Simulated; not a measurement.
Born–Oppenheimer molecular dynamics of CS2Si (4 atoms, charge 0, multiplicity 1). It goes on from the last frame of an earlier run, with new velocities.

Theory: RKS B3LYP-D4/def2-SVP.

```yaml
ensemble: NVE (velocity Verlet)
time_step: 1 fs
steps_asked: 250
starting_velocities_drawn_for: 400 K
seed: 11016
```

First frame:

```xyz
4
Properties=species:S:1:pos:R:3
S 1.385 -0.505 1.643
C 0.572 -0.302 0.340
Si -0.349 0.900 -0.817
S -1.986 0.051 -1.539
```

(1) What does the run give?

(2) What happens to the structure?

(3) How do temperature and energy run in time?

## Answers

(1) All steps were run.

* steps done: 250
* time covered: 250 fs
* mean temperature over the second half: 265 K
* spread of the potential energy over the second half: 5.3 meV per atom
* mean potential energy of the second half above the start: 8.8 meV per atom

The conserved energy stayed within 0.19 meV per atom of its start (net change 0.095 meV per atom), so the integration is sound. A run of 0.25 ps of so small a system gives no equilibrium averages.

(2) The same pairs are bonded in the first frame and the last. Pairs count as bonded within 1.25 times the sum of covalent radii (0.12 Å more for H–H). The details hang on the random start.

(3) 
```json
{"time (fs)": "0.0", "T (K)": "400", "potential energy less start (eV)": "0.000", "conserved less start (meV/atom)": "0.00"}
{"time (fs)": "12.0", "T (K)": "251", "potential energy less start (eV)": "0.039", "conserved less start (meV/atom)": "0.03"}
{"time (fs)": "24.0", "T (K)": "361", "potential energy less start (eV)": "0.010", "conserved less start (meV/atom)": "0.04"}
{"time (fs)": "36.0", "T (K)": "219", "potential energy less start (eV)": "0.047", "conserved less start (meV/atom)": "0.08"}
{"time (fs)": "48.0", "T (K)": "248", "potential energy less start (eV)": "0.040", "conserved less start (meV/atom)": "0.10"}
{"time (fs)": "60.0", "T (K)": "48", "potential energy less start (eV)": "0.092", "conserved less start (meV/atom)": "0.17"}
{"time (fs)": "72.0", "T (K)": "173", "potential energy less start (eV)": "0.059", "conserved less start (meV/atom)": "0.14"}
{"time (fs)": "84.0", "T (K)": "107", "potential energy less start (eV)": "0.076", "conserved less start (meV/atom)": "0.17"}
{"time (fs)": "96.0", "T (K)": "321", "potential energy less start (eV)": "0.021", "conserved less start (meV/atom)": "0.11"}
{"time (fs)": "108.0", "T (K)": "275", "potential energy less start (eV)": "0.033", "conserved less start (meV/atom)": "0.10"}
{"time (fs)": "120.0", "T (K)": "385", "potential energy less start (eV)": "0.004", "conserved less start (meV/atom)": "0.06"}
{"time (fs)": "132.0", "T (K)": "316", "potential energy less start (eV)": "0.022", "conserved less start (meV/atom)": "0.05"}
{"time (fs)": "144.0", "T (K)": "448", "potential energy less start (eV)": "-0.012", "conserved less start (meV/atom)": "0.03"}
{"time (fs)": "156.0", "T (K)": "331", "potential energy less start (eV)": "0.018", "conserved less start (meV/atom)": "0.03"}
{"time (fs)": "168.0", "T (K)": "430", "potential energy less start (eV)": "-0.008", "conserved less start (meV/atom)": "0.00"}
{"time (fs)": "180.0", "T (K)": "260", "potential energy less start (eV)": "0.036", "conserved less start (meV/atom)": "0.07"}
{"time (fs)": "192.0", "T (K)": "316", "potential energy less start (eV)": "0.022", "conserved less start (meV/atom)": "0.05"}
{"time (fs)": "204.0", "T (K)": "108", "potential energy less start (eV)": "0.076", "conserved less start (meV/atom)": "0.14"}
{"time (fs)": "216.0", "T (K)": "197", "potential energy less start (eV)": "0.053", "conserved less start (meV/atom)": "0.14"}
{"time (fs)": "228.0", "T (K)": "101", "potential energy less start (eV)": "0.078", "conserved less start (meV/atom)": "0.17"}
{"time (fs)": "240.0", "T (K)": "217", "potential energy less start (eV)": "0.048", "conserved less start (meV/atom)": "0.15"}
```

The run took 5.7 min on 1 thread of Arm Neoverse V1, with other jobs on the host, peak memory 0.11 GiB.
